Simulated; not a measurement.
Reactions of BFH₅NOSi (`NBO[SiH2]F`).

Isolated molecules relaxed with PBE0-D4/def2-TZVP; ΔE leaves out vibrations. CCSD(T)/CBS adds triple-zeta CCSD(T) − MP2 to the extrapolated MP2 energy (def2 sets, frozen cores). This one scheme is used for every species. DFT in def2-TZVPP. B3LYP here is the variant with VWN-RPA as its local correlation; programs differ in this. For Ga outer-core shells are correlated without core-valence functions, which leaves a few kJ/mol of doubt a bond. Scalar relativity is left out up to krypton. One conformer a species, not always the lowest.

```tsv
reaction	B3LYP-D4 (eV)	MP2/CBS(def2) (eV)	PBE-D4 (eV)	PBE0-D4 (eV)
`NBO[SiH2]F` + `CBN` → `CBNBN` + `O[SiH2]F`	0.48	0.42	0.42	0.43
`NBO[SiH2]F` + `N[Si](F)(Cl)Cl` → `F[SiH2]N[Si](F)(Cl)Cl` + `NBO`	0.43	0.43	0.36	0.39
`NBO[SiH2]F` + `[SiH3][GaH][SH]` → `F[SiH2]OBS` + `[NH2][GaH][SiH3]`	1.07	1.03	1.04	1.10
`NBO[SiH2]F` + `CB(C)[SiH2]F` → `CB(C)BN` + `F[SiH2]O[SiH2]F`	0.02	-0.07	0.12	0.07
`NBO[SiH2]F` + `N[SiH2]F` → `NBN` + `F[SiH2]O[SiH2]F`	-0.29	-0.30	-0.25	-0.27
`NBO[SiH2]F` + `O[SiH2]O` → `O[SiH2]O[SiH2]F` + `NBO`	-0.15	-0.14	-0.12	-0.14
`NBO[SiH2]F` + HCl → `NBCl` + `O[SiH2]F`	0.32	0.25	0.22	0.25
`NBO[SiH2]F` + `N=C=O` → `O=C=N[SiH2]F` + `NBO`	0.13	0.11	0.10	0.09
`NBO[SiH2]F` + `C=C[SiH2][SiH2]F` → `C=C[SiH2]BN` + `F[SiH2]O[SiH2]F`	0.06	-0.04	0.15	0.11
`NBO[SiH2]F` + `C#[C][Al]([Cl])[Cl]` → `N[BH][Al]([Cl])[Cl]` + `C#CO[SiH2]F`	2.96	3.21	2.70	2.82
```

Give the CCSD(T)/CBS values in the same order. (Estimate.)

The program gave: 0.43, 0.43, 1.03, -0.04, -0.28, -0.14, 0.30, 0.14, -0.01, 3.11 eV.

Largest T1 diagnostic: 0.018, for `N=C=O`.

Wall-clock times of runs on species here (2 to 14 atoms): PBE-D4/def2-TZVPP single point (26 runs), 0.25 to 14 s each on 2 to 4 threads; PBE0-D4/def2-TZVP vibrational analysis (22 runs), 1.5 s to 4.3 min each on 2 to 4 threads, plus one NVIDIA H100 GPU for one of the runs. They ran on various Arm Neoverse and Intel Xeon processors (where recorded). Some hosts and some GPUs were shared, so the times are rough. The program was a development build.
